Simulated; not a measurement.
`B[CH](Cl)[GaH2]` + NH₃ → `[NH2][GaH2]` + `BCCl` at 700 K and 1 bar (ligand exchange at a Ga–C bond).

Program: an electronic-structure code. Geometries: PBE0-D4/def2-TZVP. ΔE: electronic, gas phase. CCSD(T)/CBS is the MP2 limit (def2-TZVPP, def2-QZVPP) plus CCSD(T) − MP2 in def2-TZVPP, frozen cores. This one scheme is used for every species. For Ga outer-core shells are correlated without core-valence functions, which leaves a few kJ/mol of doubt a bond. Scalar relativity is left out up to krypton. Close contacts that the SMILES don't draw, and that count in the energies: Ga···Cl 2.52 Å in `B[CH](Cl)[GaH2]`.

| species | CCSD(T)/CBS energy (Eh) | H − E (kJ/mol) | S (J/(mol·K)) |
| --- | --- | --- | --- |
| `B[CH](Cl)[GaH2]` | -2449.54546 | 209.3 | 440.8 |
| NH₃ | -56.50880 | 116.9 | 226.5 |
| `[NH2][GaH2]` | -1981.05479 | 148.0 | 331.7 |
| `BCCl` | -525.00385 | 174.6 | 352.3 |

H − E and S are ideal-gas, rigid-rotor, harmonic terms from PBE0-D4/def2-TZVP, for one conformer and one mirror image of each species. 1 Eh = 2625.50 kJ/mol, R = 8.31446 J/(mol·K).

By hand: ΔE, ΔH, ΔS and ΔG.

ΔE = (-1981.05479) + (-525.00385) − (-2449.54546) − (-56.50880) = -0.00438 Eh = -11.5 kJ/mol. Δ(H − E) = 148.0 + 174.6 − 209.3 − 116.9 = -3.6, so ΔH = -15.1 kJ/mol. ΔS = 331.7 + 352.3 − 440.8 − 226.5 = 16.7 J/(mol·K). ΔG = -15.1 − 700 × (16.7)/1000 = -26.8 kJ/mol.

By hand: the equilibrium constant, and the temperature at which ΔG would vanish if ΔH and ΔS stayed fixed.

log₁₀ K = −ΔG/(RT ln 10) = 2.0. ΔH and −TΔS have one sign here, so there is no such temperature.

TΔS isn't small against ΔH here. A doubt of 5 kJ/mol in ΔE shifts log₁₀ K by 0.4 here. Other conformers and mirror images would add mixing entropy, several J/(mol·K) or more a flexible species. These are equilibria of isolated gas molecules and say nothing of rates. Largest T1 diagnostic: 0.014 (customary marks: 0.02 for closed shells, 0.045 for open ones).

Wall-clock times of runs on species here (4 to 9 atoms): PBE0-D4/def2-TZVPP single point (4 runs), 0.45 to 13 s each; PBE0-D4/def2-TZVP relaxation (4 runs), 2.3 s to 2.3 min each; CCSD(T)/def2-TZVPP single point (4 runs), 1.6 s to 2.2 min each; CCSD(T)/def2-QZVPP single point (2 runs), 10 to 34 s each; MP2/def2-QZVPP single point (2 runs), 8.5 to 46 s each; PBE0-D4/def2-TZVP vibrational analysis (4 runs), 7.5 s to 4.1 min each. They ran on 2 to 4 threads of various AMD EPYC and Arm Neoverse processors (where recorded). Some hosts were shared, so the times are rough. The program was a development build.
